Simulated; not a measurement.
Reactions of C4H9I, SMILES `CC(C)(C)I`.

Computed with an electronic-structure code on PBE0-D4/def2-TZVP structures; ΔE is electronic, products minus reactants. CCSD(T)/CBS adds triple-zeta CCSD(T) − MP2 to the extrapolated MP2 energy (def2 sets, frozen cores). This one scheme is used for every species, atoms too. Functionals use def2-TZVPP. No spin–orbit coupling; open shells (•) take unrestricted orbitals. Spin–orbit coupling would lower the free atoms: strongly for I. Elements past krypton have def2 core potentials. Bonds to Ge, I, Mg, Se are less sure, by a few kJ/mol each and by 10 to 20 or more in all where they break to atoms, as the def2 sets lack core-valence functions. Scalar relativity is left out up to krypton. Each species was taken in one conformer, which may not be the lowest.

| reaction | PBE-D4 (kJ/mol) | ωB97M-V (kJ/mol) | MP2/CBS(def2) (kJ/mol) |
| --- | --- | --- | --- |
| `CC(C)(C)I` + `C=C1C=C1O` → `C=C1C=C1OC` + `CC(C)I` | 48 | 51 | 62 |
| `CC(C)(C)I` → HI + isobutene | 100 | 98 | 127 |
| `CC(C)(C)I` → `C[C](C)C`• + I• | 258 | 252 | 314 |
| `CC(C)(C)I` + HCl → `CC(C)(C)Cl` + HI | 9 | 5 | 24 |
| `CC(C)(C)I` + `[SH][Mg][Cl]` → `C[S][Mg][Cl]` + `CC(C)I` | 35 | 41 | 47 |
| `CC(C)(C)I` + H₂ → `CC(C)I` + CH₄ | -60 | -60 | -49 |
| `CC(C)(C)I` → `CC(C)I` + `[CH2]` (triplet) | 448 | 447 | 464 |
| `CC(C)(C)I` + `CB(F)[SeH]` → `C[Se]B(C)F` + `CC(C)I` | 10 | 15 | 18 |
| `CC(C)(C)I` + `[SiH3]N[SiH2]Cl` → `CN([SiH3])[SiH2]Cl` + `CC(C)I` | 43 | 48 | 56 |
| `CC(C)(C)I` + `[CH3][GeH]([NH2])[F]` → `[CH3][GeH]([F])[NH]C(C)(C)C` + HI | 29 | 22 | 43 |

Question: Give the CCSD(T)/CBS values in the same order. (An estimate is asked.)

Answer: Computed: 54, 107, 282, 16, 44, -56, 447, 16, 51, 32 kJ/mol.

Largest T1 diagnostic: 0.013, for `C=C1C=C1O`.

Wall-clock times of runs on species here (2 to 22 atoms): PBE-D4/def2-TZVPP single point (20 runs), 0.1 to 7 s each on 2 to 6 threads, plus one NVIDIA H100 GPU for 2 of the runs; PBE0-D4/def2-TZVP vibrational analysis (18 runs), 0.15 s to 5.4 min each on 2 to 4 threads, plus one NVIDIA H100 GPU for one of the runs. They ran on various AMD EPYC, Arm Neoverse and Intel Xeon processors (where recorded). Some hosts and some GPUs were shared, so the times are rough. The program was a development build.
